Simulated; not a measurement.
# A barrier at the coupled-cluster level

Start structure (C$_{2}$H$_{7}$ClSi, singlet), relaxed at PBE0-D4/def2-TZVP:

Si1  (-0.419, 0.428, -0.317)
Cl2  (-0.693, 0.302, -2.366)
C3  (1.374, 0.796, 0.012)
H4  (2.010, -0.008, -0.365)
H5  (-1.275, 1.550, 0.147)
C6  (-0.970, -1.174, 0.447)
H7  (1.676, 1.727, -0.471)
H8  (1.548, 0.896, 1.087)
H9  (-0.865, -1.131, 1.535)
H10  (-0.369, -2.008, 0.077)
H11  (-2.017, -1.377, 0.213)
(Å)

The step: C₂H₇ClSi (C[SiH](C)Cl) → C₂H₆Si (C=[SiH]C) + HCl; bonds formed: Cl2–H4; bonds broken: Si1–Cl2, C3–H4. Basis: def2-TZVPP and def2-QZVPP; cores frozen in the correlated methods. Extrapolation: Hartree–Fock as exp(−7.88 √X), correlation as X^−2.97. Energies below are by CCSD(T) at an estimated basis limit (MP2 extrapolated from triple and quadruple zeta, plus CCSD(T) − MP2 in triple zeta).

**Question.** What are the electronic barrier and the energy of the step, from the start structure to the end structure? (To be estimated.)

**Answer.** Computed: Barrier 3.527 eV; step energy 3.239 eV (uphill); reverse barrier, their difference, 0.289 eV. Barrier and step energy count from the start structure, the reverse barrier from the end structure.

The saddle point: One imaginary mode of 576i cm⁻¹.
| pair | start (Å) | saddle (Å) | end (Å) |
| --- | --- | --- | --- |
| Cl2–H4 | 3.38 | 1.46 | 1.32 |
| Si1–Cl2 | 2.07 | 2.96 | 3.83 |
| C3–H4 | 1.09 | 1.66 | 2.08 |

Zero-point energy (harmonic, PBE0-D4): ZPE is 2.284 eV at the start and 2.070 eV at the saddle, so the barrier goes from 3.527 to 3.314 eV.

First-order rate constant out of the start structure at 298 K by transition-state theory, with harmonic vibrational free energies alone and no tunnelling: ΔA‡ = 3.300 eV, so k = (kB T/h) exp(−ΔA‡/kB T) ≈ 10^-43 s⁻¹ (an order of magnitude at best: rotation, the number of equivalent paths and anharmonicity are left out).

T1 diagnostic: at most 0.013.

For scale, one of the runs: CCSD(T)/def2-TZVPP, 244 basis functions (an equivalent command: `dft run in.yaml --threads 4`). Hardware: 4 CPU threads, shared host. Wall time 99 s; peak host memory 4.6 GiB.
